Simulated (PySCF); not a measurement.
Field gradients from PBE0/pcSseg-1 densities (PySCF, non-relativistic) at GFN2-xTB geometries, isolated species, one conformer each; χzz is the principal value of largest magnitude, with Q(14N) = 0.02044 b, Q(33S) = −0.0678 b. GFN2-xTB bond lengths can be off by several hundredths of an ångström, more for odd bonds, and the gradients follow them. The small basis limits the accuracy of the gradients.

(1) These 14N couplings (χzz in MHz, η) are listed in rising order: (-6.256, 0.01); (-5.665, 0.20); (-5.163, 0.14); (-4.951, 0.31); (-4.719, 0.32); (-3.271, 0.65). Assign them to: N4 (pyridine-type nitrogen) in `[CH3:1][c:2]1[n:3][n:4][c:5]([Cl:6])[n:7]1[CH:8]([CH3:9])[CH3:10]`; N7 (tertiary amine nitrogen) in `[CH2:1]=[N:2][C@@H:3]1[CH:4]=[CH:5][C@@H:6]([N:7]([CH3:8])[CH3:9])[CH2:10]1`; N5 (pyrrole-type nitrogen) in `[CH3:1][C:2]([CH3:3])([CH3:4])[n:5]1[n:6][cH:7][c:8]([Cl:9])[n:10]1`; the sulfonyl-bound nitrogen of `CCS(=O)(=O)N(C)S(=O)(=O)F`; the nitrile nitrogen of `CC[C@@H]1CC[C@](F)(C#N)[SiH2]1`; N9 (pyridine-type nitrogen) in `[CH3:1][C:2]([CH3:3])([CH3:4])[n:5]1[cH:6][c:7]([Cl:8])[n:9][n:10]1`.

(2) These 33S couplings (χzz in MHz, η) are listed in rising order: (-27.52, 0.58); (-17.27, 0.80); (32.37, 0.08). Assign them to: the thiophene-type sulfur of `C=Cc1cncs1`; the sulfinyl sulfur of `C[C@@H](C#N)CC[S@@](C)=O`; S8 (sulfonyl sulfur) in `[CH3:1][CH2:2][S:3](=[O:4])(=[O:5])[N:6]([CH3:7])[S:8](=[O:9])(=[O:10])[F:11]`.

## Answers

(1) -6.256 MHz, η 0.01: N7 (tertiary amine nitrogen) in `[CH2:1]=[N:2][C@@H:3]1[CH:4]=[CH:5][C@@H:6]([N:7]([CH3:8])[CH3:9])[CH2:10]1`; -5.665 MHz, η 0.20: the sulfonyl-bound nitrogen of `CCS(=O)(=O)N(C)S(=O)(=O)F`; -5.163 MHz, η 0.14: N9 (pyridine-type nitrogen) in `[CH3:1][C:2]([CH3:3])([CH3:4])[n:5]1[cH:6][c:7]([Cl:8])[n:9][n:10]1`; -4.951 MHz, η 0.31: N4 (pyridine-type nitrogen) in `[CH3:1][c:2]1[n:3][n:4][c:5]([Cl:6])[n:7]1[CH:8]([CH3:9])[CH3:10]`; -4.719 MHz, η 0.32: the nitrile nitrogen of `CC[C@@H]1CC[C@](F)(C#N)[SiH2]1`; -3.271 MHz, η 0.65: N5 (pyrrole-type nitrogen) in `[CH3:1][C:2]([CH3:3])([CH3:4])[n:5]1[n:6][cH:7][c:8]([Cl:9])[n:10]1`.

(2) -27.52 MHz, η 0.58: the thiophene-type sulfur of `C=Cc1cncs1`; -17.27 MHz, η 0.80: S8 (sulfonyl sulfur) in `[CH3:1][CH2:2][S:3](=[O:4])(=[O:5])[N:6]([CH3:7])[S:8](=[O:9])(=[O:10])[F:11]`; 32.37 MHz, η 0.08: the sulfinyl sulfur of `C[C@@H](C#N)CC[S@@](C)=O`.

All sites together:

```tsv
nucleus	site	Vzz (au)	η	χzz (MHz)
14N	N4 (pyridine-type nitrogen) in [CH3:1][c:2]1[n:3][n:4][c:5]([Cl:6])[n:7]1[CH:8]([CH3:9])[CH3:10]	-1.031	0.31	-4.951
14N	N7 (tertiary amine nitrogen) in [CH2:1]=[N:2][C@@H:3]1[CH:4]=[CH:5][C@@H:6]([N:7]([CH3:8])[CH3:9])[CH2:10]1	-1.303	0.01	-6.256
14N	N5 (pyrrole-type nitrogen) in [CH3:1][C:2]([CH3:3])([CH3:4])[n:5]1[n:6][cH:7][c:8]([Cl:9])[n:10]1	-0.681	0.65	-3.271
14N	the sulfonyl-bound nitrogen of CCS(=O)(=O)N(C)S(=O)(=O)F	-1.180	0.20	-5.665
14N	the nitrile nitrogen of CC[C@@H]1CC[C@](F)(C#N)[SiH2]1	-0.983	0.32	-4.719
14N	N9 (pyridine-type nitrogen) in [CH3:1][C:2]([CH3:3])([CH3:4])[n:5]1[cH:6][c:7]([Cl:8])[n:9][n:10]1	-1.075	0.14	-5.163
33S	the thiophene-type sulfur of C=Cc1cncs1	1.727	0.58	-27.52
33S	the sulfinyl sulfur of C[C@@H](C#N)CC[S@@](C)=O	-2.032	0.08	32.37
33S	S8 (sulfonyl sulfur) in [CH3:1][CH2:2][S:3](=[O:4])(=[O:5])[N:6]([CH3:7])[S:8](=[O:9])(=[O:10])[F:11]	1.084	0.80	-17.27
```

Time and hardware: 8 timed runs behind this (PBE0/pcSseg-1 NMR shielding; inputs of 12 to 24 atoms) needed 19 s to 2.6 min of wall time each (median 65 s), on one thread of various AMD EPYC, Arm Neoverse and Intel Xeon processors (where recorded). Some hosts were shared, so the times are rough.
